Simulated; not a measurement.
Values are calculated unless marked as measured or tabulated.
Ag, configuration [Ar] 3d10 4s2 4p5.5 4d10 5s1 5p0.5 (fractional occupations, a model configuration).

Code: a radial shooting solver on a logarithmic mesh with Libxc functionals. Model: Dirac Kohn-Sham, LDA (Slater exchange, Perdew-Wang correlation), spin-unpolarised, spherical densities, finite nucleus; open shells are shared between the two j in proportion to 2j + 1; Fermi nuclear charge, rms radius 4.5454 fm.

Energy parts (eV):
part                       energy
total                 -144523.476
kinetic                151199.508
electron-nucleus      -350451.539
Hartree                 58653.814
exchange-correlation    -3925.259

Orbitals (lengths in bohr, moments of r in powers of bohr; r(90%) holds 90 % of the orbital's charge):
orbital,occ.,eigenvalue (eV),<r>,<r^2>,r(90%)
1s1/2,2,-25287.83,0.03114,0.001311,0.0559
2s1/2,2,-3726.939,0.1347,0.02144,0.209
2p1/2,2,-3466.019,0.1142,0.01601,0.187
2p3/2,4,-3290.941,0.1192,0.01734,0.194
3s1/2,2,-686.2984,0.3689,0.1559,0.544
3p1/2,2,-582.3292,0.3604,0.1511,0.544
3p3/2,4,-551.4253,0.3714,0.1602,0.559
3d3/2,4,-366.5569,0.3439,0.1411,0.545
3d5/2,6,-360.3264,0.3475,0.1438,0.550
4s1/2,2,-98.6791,0.9088,0.9370,1.32
4p1/2,1.83333,-65.7513,0.9741,1.089,1.44
4p3/2,3.66667,-60.5398,1.006,1.161,1.49
4d3/2,4,-10.9468,1.355,2.253,2.18
4d5/2,6,-10.3520,1.377,2.333,2.22
5s1/2,1,-5.9783,2.963,10.17,4.50
5p1/2,0.166667,-1.7595,4.379,23.01,6.97
5p3/2,0.333333,-1.5865,4.596,25.34,7.32

The highest occupied level is 5p3/2 at -1.586 eV. Summed over all electrons, <r^2> = 56.41 bohr^2, which gives a Langevin (diamagnetic) susceptibility term of -44.7 x 10^-6 cm^3/mol. The density falls to 0.001 e/bohr^3 at r = 4.43 bohr.

Run on one thread of a shared host, so times are rough (Arm Neoverse N1): 0.18 s of CPU time, 0.18 s wall, 14 iterations on 2437 mesh points.
